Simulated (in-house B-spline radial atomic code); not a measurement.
Configurations of Hs⁵⁺, with energies counted from [Rn] 5f14 6d3. Computed with an all-electron radial atomic-structure program (B-spline basis): Dirac-Hartree-Fock, average of configuration, Fermi nucleus of rms radius 5.96664 fm. Energies include first-order Breit, QED and recoil terms.

Occupations are held fixed; configurations that lie above the ionisation limit could autoionise.

```csv
configuration,E - E(ref) (eV),highest orbital,its <r> (bohr)
[Rn] 5f14 6d2 6f1,30.765,6f7/2,2.977
[Rn] 5f14 6d2 9s1,42.204,9s1/2,6.346
[Rn] 5f13 6d3 7s1,50.24,7s1/2,2.207
[Xe] 4f14 5d10 5f14 6s2 6p5 6d4,52.973,6d5/2,1.716
[Rn] 5f14 6d2 8g1,53.891,8g7/2,13.9
[Xe] 4f14 5d10 5f14 6s2 6p5 6d3 9f1,105.53,9f7/2,11.32
[Xe] 4f13 5d10 5f14 6s2 6p6 6d3 9p1,898.14,9p3/2,7.366
[Xe] 4f13 5d10 5f14 6s2 6p6 6d3 6g1,901.12,6g7/2,7.018
[Xe] 4f13 5d10 5f14 6s2 6p6 6d3 10p1,903.06,10p3/2,10.36
```

Task: Order these further configurations by energy, lowest first.
A. [Rn] 5f13 6d3 6g1
B. [Rn] 5f13 6d3 10g1
C. [Rn] 5f14 6d2 10p1
D. [Rn] 5f14 6d2 10f1
E. [Rn] 5f13 6d3 9g1

Result: C (49.83 eV), D (54.096 eV), A (94.809 eV), E (102.53 eV), B (103.72 eV).

Task: How far above the reference does [Rn] 5f13 6d3 7g1 lie?

Result: 98.481 eV; its least bound orbital is 7g7/2 with <r> = 10.16 bohr.

Task: How far above the reference does [Xe] 4f14 5d10 5f14 6s2 6p5 6d3 9s1 lie?

Result: 95.939 eV; its least bound orbital is 9s1/2 with <r> = 6.321 bohr.

Task: How far above the reference does [Xe] 4f13 5d10 5f14 6s2 6p6 6d3 8g1 lie?

Result: 907.19 eV; its least bound orbital is 8g7/2 with <r> = 13.83 bohr.

Cost: 19 timed runs behind this took 1.3 to 3.5 s of wall time each (median 1.6 s), on one thread (processor not recorded).
